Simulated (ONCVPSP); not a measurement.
# La (Z = 57): ONCV pseudisation with PBEsol, scalar-relativistic reference atom.

ONCVPSP 4.0.1 was run on this input:

```
# ATOM AND REFERENCE CONFIGURATION
# atsym  z   nc   nv     iexc    psfile
  La 57.00   10    3  -116133      upf
#
#   n    l    f
    1    0    2.00
    2    0    2.00
    2    1    6.00
    3    0    2.00
    3    1    6.00
    3    2   10.00
    4    0    2.00
    4    1    6.00
    4    2   10.00
    5    0    2.00
    5    1    6.00
    5    2    1.00
    6    0    2.00
#
# PSEUDOPOTENTIAL AND OPTIMIZATION
# lmax
    3
#
#   l,   rc,      ep,       ncon, nbas, qcut
    0    3.65    0.00    5   10    1.60
    1    2.15    0.00    5    9    5.40
    2    3.25    0.00    5   10    4.20
    3    2.15    0.22    4    7    5.80
#
# LOCAL POTENTIAL
# lloc, lpopt,  rc(5),   dvloc0
    3    5    2.15    0.00
#
# VANDERBILT-KLEINMAN-BYLANDER PROJECTORs
# l, nproj, debl
    0    2    1.90
    1    2    2.70
    2    2    0.50
    3    0    2.30
#
# MODEL CORE CHARGE
# icmod, fcfact, rcfact
    3    4.50    1.35
#
# LOG DERIVATIVE ANALYSIS
# epsh1, epsh2, depsh
   -2.00    5.00    0.02
#
# OUTPUT GRID
# rlmax, drl
    6.00    0.01
#
# TEST CONFIGURATIONS
# ncnf
    4
# nvcnf
#   n    l    f
    3
    5    1    6.00
    5    2    1.00
    6    0    1.00
#
    3
    5    1    6.00
    5    2    1.00
    6    0    0.00
#
    3
    5    1    6.00
    5    2    0.00
    6    0    0.00
#
    4
    5    1    6.00
    5    2    0.00
    6    0    2.00
    4    3    1.00
#
```

Command:

```bash
oncvpsp.x < La.dat > La.out
```

Output (shortened: citation, most of the input echo, consistency checks and plot data are left out):

```
[... start of the log left out ...]
   3   2 10.0000  -30.65597537
   4   0  2.0000  -10.24775846
   4   1  6.0000   -7.80901341
   4   2 10.0000   -4.28084273
   5   0  2.0000   -1.89461073
   5   1  6.0000   -1.28345931   -1.27742694    6.03D-03
   5   2  1.0000   -0.53877599   -0.53600632    2.77D-03

    Total energies and differences
      AE_ref= -8.49000440D+03  AE_tst= -8.48938526D+03  dif=  6.19D-01
      PS_ref= -1.98480411D+01  PS_tst= -1.92288068D+01  dif=  6.19D-01
      PSP excitation error= -9.67D-05

Test configuration 3

   n   l     f        eae           eps        diff
   1   0  2.0000-1424.33436387
   2   0  2.0000 -227.47919447
   2   1  6.0000 -203.99620033
   3   0  2.0000  -49.32533075
   3   1  6.0000  -41.82783096
   3   2 10.0000  -31.05055195
   4   0  2.0000  -10.63779778
   4   1  6.0000   -8.19867327
   4   2 10.0000   -4.66989787
   5   0  2.0000   -2.26795020
   5   1  6.0000   -1.64508459   -1.63829722    6.79D-03

    Total energies and differences
      AE_ref= -8.49000440D+03  AE_tst= -8.48869041D+03  dif=  1.31D+00
      PS_ref= -1.98480411D+01  PS_tst= -1.85378312D+01  dif=  1.31D+00
      PSP excitation error=  3.77D-03

Test configuration 4

sratom123: lschfb convergence ERROR n,l,iter=   4   3   4
```

The run stopped because the all-electron bound-state solver failed for one shell.

The run took about 4.9 s on one core of a shared server CPU.
